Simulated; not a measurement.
Ga(F)2(OH)(OH2) (F₂GaH₃O₂), SMILES O.[OH][Ga]([F])[F] (of its parts, which are bonded in the computed structure), neutral, multiplicity 1.

The structure is a stationary point at PBE0-D3(BJ)/def2-SVP. The structure was generated by enumeration; whether it is a known compound was not checked. One conformer was computed; it need not be the lowest.

Two levels are set side by side: PBE/def2-SVPD and CAM-B3LYP/def2-SVPD. Energy differences of separate SCF runs at the same geometry; the states with an electron removed or added have multiplicity 2 and 2. Differences are taken from unrounded values.

| quantity | PBE |
|---|---|
| vertical ionisation energy (eV) | 11.38 |
| vertical singlet–triplet gap (eV) | 6.06 |

**Question.** These are the PBE values. What does CAM-B3LYP give? (An estimate is asked for; the answer gives what the named calculation found.)

**Answer.** 
| quantity | CAM-B3LYP | PBE minus CAM-B3LYP |
|---|---|---|
| vertical ionisation energy (eV) | 12.18 | -0.80 |
| vertical singlet–triplet gap (eV) | 6.73 | -0.67 |
